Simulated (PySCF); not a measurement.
A series of related compounds: `InChI=1S/C5H6F3P/c1-3-4-9(2)5(6,7)8/h1-2H3`; `CC#CP(C)c1ccoc1`, C₈H₉OP; `C=CP(C)C#CC`, C₆H₉P; SMILES P(C#C)(C#CC)C(F)(F)F, C₆H₄F₃P.

Calculated, not measured (PySCF 2.14): GIAO PBE0/pcSseg-1 shieldings, coordinates at the GFN2-xTB level. One averaged value for each set of equivalent atoms, one conformer, gas phase, non-relativistic Hamiltonian.

Shifts are taken against calculated references (same method and geometry level): $^{31}$P vs H3PO4.

Problem. How does the $^{31}$P shift change along the series?

Solution. 
```
          compound                   change  δ (ppm)  HOMO–LUMO gap (eV)
  CC#CP(C)C(F)(F)F                     base    -59.2                6.89
   CC#CP(C)c1ccoc1  CF3 replaced by 3-furyl    -90.9                6.54
       C=CP(C)C#CC    CF3 replaced by vinyl    -84.2                6.12
C#CP(C#CC)C(F)(F)F  CH3 replaced by ethynyl    -79.4                6.48
```

Time and hardware: 4 timed runs behind this (PBE0/pcSseg-1 NMR shielding; inputs of 14 to 19 atoms) needed 15 s to 1.9 min of wall time each, on one thread of AMD EPYC 9R14 (where recorded). Some hosts were shared, so the times are rough.
